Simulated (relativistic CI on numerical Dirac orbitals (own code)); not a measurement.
Method of calculation: Dirac-Coulomb-Breit CI, orbitals from a KLI potential per configuration, model QED (radiative potential, 1s self-energy scaled to tabulated hydrogen-like ionisation energies), unscaled Slater integrals (own radial code, finite nucleus).

CI space (outside the closed core [Kr]): 4d10 4f14 5s2, 4d10 4f14 5s 5p, 4d10 4f14 5s 5d, 4d10 4f14 5s 5f, 4d10 4f14 5s 5g, 4d10 4f14 5p 5d, 4d10 4f13 5s2 5p, 4d10 4f14 5s 6s, 4d10 4f13 5s2 5d, 4d10 4f14 5p 5g, 4d10 4f14 5d 5f, 4d10 4f14 5s 6p, 4d10 4f13 5s2 5f, 4d9 4f14 5s2 5p, 4d10 4f14 5s 6d, 4d10 4f13 5s2 6s, 4d10 4f14 5p2, 4d10 4f13 5p3, 4d10 4f14 5d2, 4d10 4f13 5p 5d2, 4d10 4f14 5f2, 4d10 4f13 5p 5f2, 4d10 4f14 5p 5f, 4d10 4f13 5p2 5f, 4d10 4f14 5g2, 4d10 4f13 5p 5g2, 4d10 4f14 5d 5g, 4d10 4f13 5p 5d 5g. Double excitations out of closed p, d and f shells are left out; levels of such configurations are missing from the list, as are those of other unlisted configurations, and high levels can miss mixing partners. These lack a partner that the ground configuration has and come out too high: 4d10 4f13 5s2 5d, 4d9 4f14 5s2 5p, 4d10 4f13 5s2 6s, 4d10 4f13 5s2 5f.

At this charge energies of transitions that change n are usually good to better than 1 %, and those within a shell (Δn = 0) to a few per cent.

Outline of the computed level scheme of Mt XLVIII. Lowest level of each configuration: 4d10 4f14 5s2 1S_0 at 0.000 eV; 4d10 4f14 5s 5p 3P°_0 at 95.361 eV; 4d10 4f14 5p2 3P_0 at 214.108 eV; 4d10 4f13 5s2 5p 3D_3 at 451.720 eV; 4d10 4f14 5s 5d 3D_1 at 491.945 eV; 4d10 4f14 5p 5d 3F°_2 at 593.885 eV; 4d10 4f14 5s 5f 3F°_2 at 730.167 eV; 4d10 4f14 5p 5f 3G_3 at 832.465 eV; 4d10 4f13 5s2 5d 3P°_2 at 847.108 eV.

Some strong electric-dipole decays among the lowest 45 levels: 4d10 4f14 5p 5d 3D°_1 → 4d10 4f14 5p2 3P_0 (5.7e+12 s⁻¹); 4d10 4f14 5p2 1S_0 → 4d10 4f14 5s 5p 1P°_1 (5.1e+12 s⁻¹); 4d10 4f14 5s 5d 3D_2 → 4d10 4f14 5s 5p 3P°_1 (5.0e+12 s⁻¹); 4d10 4f13 5s2 5d 3H°_5 → 4d10 4f13 5s2 5p 3G_4 (4.5e+12 s⁻¹); 4d10 4f14 5s 5p 1P°_1 → 4d10 4f14 5s2 1S_0 (3.8e+12 s⁻¹); 4d10 4f13 5s2 5d 3P°_2 → 4d10 4f13 5s2 5p 3D_3 (3.7e+12 s⁻¹); 4d10 4f14 5p 5d 3F°_3 → 4d10 4f14 5s 5d 3D_2 (3.6e+12 s⁻¹); 4d10 4f14 5p 5d 3F°_3 → 4d10 4f14 5p2 1D_2 (3.4e+12 s⁻¹).

LS names give the leading component of a level, which can be under half, so a name can repeat, a term be missing and a line seem to break the LS rules.

Timing: the calculation behind this took 9.4 s on one thread of Intel Xeon Platinum 8488C (Sapphire Rapids). The host was shared with other jobs.
